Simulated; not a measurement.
Reactions of C$_{2}$H$_{9}$GeNSi, SMILES `C=C[SiH2][NH][GeH3]`.

Calculated with an electronic-structure code (gas phase, PBE0-D4/def2-TZVP geometries, no zero-point term in ΔE). CBS: MP2 limit from def2 TZ/QZ plus the TZ coupled-cluster correction, frozen cores. This one scheme is used for every species, atoms too. For atomizations the MP2-based limit and the directly extrapolated one differ by several kJ/mol either way, and by 10 to 25 for some Ge, Se and Sn compounds, so smaller differences from it don't rank the levels. Functionals use def2-TZVPP. No spin–orbit coupling; open shells (•) take unrestricted orbitals. Spin–orbit coupling would lower the free atoms: a little for C, Si; clearly for Ge. For Ge outer-core shells are correlated without core-valence functions, so the limit isn't a true one: a few kJ/mol of doubt a bond, and 10 to 20 or more in all where bonds break to atoms. Scalar relativity is left out up to krypton. One conformer a species, not always the lowest.

```tsv
reaction	MP2/CBS(def2) (kJ/mol)	ωB97X-V (kJ/mol)
`C=C[SiH2][NH][GeH3]` + `[AlH2][SH]` → `C=C[SiH2][S][AlH2]` + `[NH2][GeH3]`	-9	-4
`C=C[SiH2][NH][GeH3]` + `S[SiH](Cl)Cl` → `C=C[SiH2]S[SiH](Cl)Cl` + `[NH2][GeH3]`	-17	-11
`C=C[SiH2][NH][GeH3]` + NH₃ → `C=C[SiH2]N` + `[NH2][GeH3]`	19	13
`C=C[SiH2][NH][GeH3]` → `[GeH3]`• + `C=C[SiH2][NH]`•	442	402
`C=C[SiH2][NH][GeH3]` + HCl → `Cl[SiH2][NH][GeH3]` + ethylene	-111	-108
`C=C[SiH2][NH][GeH3]` → 2 C• + Ge• + 9 H• + N• + Si•	4855	4853
`C=C[SiH2][NH][GeH3]` + SiH₄ → `[SiH3][SiH2][NH][GeH3]` + ethylene	18	10
`C=C[SiH2][NH][GeH3]` + CH₃OH → `CO[SiH2][NH][GeH3]` + ethylene	-103	-103
`C=C[SiH2][NH][GeH3]` + `O[SiH2][SiH3]` → `[SiH3][SiH2][O][GeH3]` + `C=C[SiH2]N`	-24	-29
`C=C[SiH2][NH][GeH3]` + H–F → `F[SiH2][NH][GeH3]` + ethylene	-146	-154
```

Give the CCSD(T)/CBS values in the same order. (Best estimate.)

The program gave: -4, -11, 18, 412, -107, 4838, 11, -103, -25, -148 kJ/mol.

Largest T1 diagnostic: 0.014, for `C=C[SiH2][NH]`•.

Wall times of runs on species here (2 to 14 atoms): PBE0-D4/def2-TZVPP single point (21 runs), 0.15 to 15 s each on 2 to 4 threads, plus one NVIDIA H100 GPU for 3 of the runs; PBE0-D4/def2-TZVP vibrational analysis (18 runs), 1.2 s to 5.3 min each on 2 to 4 threads, plus one NVIDIA H100 GPU for one of the runs. They ran on various AMD EPYC, Arm Neoverse and Intel Xeon processors (where recorded). Some hosts and some GPUs were shared, so the times are rough. The program was a development build.
